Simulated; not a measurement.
Species: H6BNO, charge 0, singlet. H6BNO (SMILES OB.N).
B3LYP-D3(BJ)/def2-TZVP minimum from the program:
```xyz
9

B     -0.5010    -0.1959     0.4480
H     -0.2607    -1.0595     1.2645
H     -1.6565    -0.1628     0.0748
O      0.1124     1.0679     0.7463
H     -0.4408     1.8081     0.4916
N      0.3399    -0.7803    -0.9212
H      0.1923    -0.1831    -1.7300
H      0.0590    -1.7280    -1.1567
H      1.3334    -0.7767    -0.7063
```

Property: atomisation energy (electronic, to ground-state atoms), in kJ/mol. Open shells are spin-unrestricted; no spin-orbit coupling. CBS(X,Y): correlation extrapolated as X^-3, Hartree-Fock from the larger set. A bracket is a step between two methods taken in the basis named. Functionals run without relativity, which enters their misses. '+ core + X2C': CCSD(T) terms for core correlation (cc-pwCVTZ) and scalar relativity (cc-pVTZ-DK). For partners of very few electrons the exact lower level stands in for a higher one.

CCSD(T)/CBS(cc-pVTZ,cc-pVQZ) + [CCSDT(Q) - CCSD(T)]/cc-pVDZ + core + X2C gives 3124.5 kJ/mol.

How far off this value is PBE/def2-TZVPD, in which direction, and which of these levels come nearer: r2SCAN/def2-TZVPD, B3LYP/def2-TZVPD, PBE0/def2-TZVPD, CCSD(T)/CBS(cc-pVTZ,cc-pVQZ) + core + X2C?

PBE gives 3147.7 kJ/mol, 23.2 kJ/mol above it. Differences of the others: r2SCAN/def2-TZVPD -20.6; B3LYP/def2-TZVPD -14.7; PBE0/def2-TZVPD -35.8; CCSD(T)/CBS(cc-pVTZ,cc-pVQZ) + core + X2C -2.5 kJ/mol. Nearer than PBE: r2SCAN/def2-TZVPD, B3LYP/def2-TZVPD, CCSD(T)/CBS(cc-pVTZ,cc-pVQZ) + core + X2C.
